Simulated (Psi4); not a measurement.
I3Sn, charge +1, singlet, geometry from GFN2-xTB (such geometries of metal compounds can be far from the true shape) (core potentials on I, Sn), with bond 4-1 at 1.6 times its length.

Psi4 was given this input:
```
memory 2 GB

molecule mol {
1 1
  Sn   -0.000000   -0.000000    0.000000
  I     2.549219   -0.480317   -0.785317
  I    -0.978305   -1.190664    2.229615
  I    -2.513462    2.673570   -2.310877
}

set basis def2-sv(p)
set reference rks

energy('cam-b3lyp')
print_variables()
```

Q: Give the number of basis functions at the level CAM-B3LYP/def2-SV(P) in Psi4 1.11.

A: 104

Q: Estimate the total energy that CAM-B3LYP/def2-SV(P) returns for this input.

A: -1107.1082 Eh

Q: What nuclear repulsion energy does CAM-B3LYP/def2-SV(P) give?

A: 459.7749 Eh
